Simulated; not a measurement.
Mo2C2. Charge 0, multiplicity 1. Geometry PBE0-D4/def2-TZVP, basis def2-TZVP.

```xyz
4

Mo   -0.668    0.737    0.917
Mo   -0.602   -1.183    0.260
C     1.029   -0.279   -0.353
C     0.241    0.725   -0.823
```

```tsv
run	HOMO (eV)	LUMO (eV)
A	-4.50	-3.02
B	-4.91	-2.75
C	-4.42	-3.22
D	-5.29	-2.39
```

In the def2 sets Mo takes a core potential; there is no spin–orbit coupling. HSE06 is defined as in plane-wave codes, on full-range PBE exchange. No other spin state of charge 0 was run. Another isomer (triplet) lies 0.62 eV lower at PBE0-D4/def2-TZVP; other spin states weren't run for this one.

**Question.** The runs used HSE06, PBE, PBE0, r2SCAN. Estimate which is which.

**Answer.** A r2SCAN (0 % exact exchange); B HSE06 (range-separated); C PBE (0 % exact exchange); D PBE0 (25 % exact exchange). Exact exchange lowers occupied and raises empty levels; among semilocal functionals meta-GGAs tend to open the gap a little, and such runs are hard to tell apart. The gap grows from 1.19 eV (PBE) to 2.90 eV (PBE0). The restricted singlet is unstable towards broken spin symmetry in Hartree–Fock (as tested in another run); at r2SCAN-D4/def2-TZVP, HSE06-D4/def2-TZVP, PBE-D4/def2-TZVP, PBE0-D4/def2-TZVP this wasn't settled.

Time and hardware: 4 timed runs behind this (inputs of 4 atoms) took 1.9 to 3.6 s of wall time each, on 4 threads of Arm Neoverse V1. Of these: PBE-D4/def2-TZVP single point, 1.9 s; PBE0-D4/def2-TZVP single point, 2.7 s; r2SCAN-D4/def2-TZVP single point, 3.6 s. The times give a sense of scale, and aren't a controlled comparison. The hosts were shared, so the times are rough. The program was a development build.
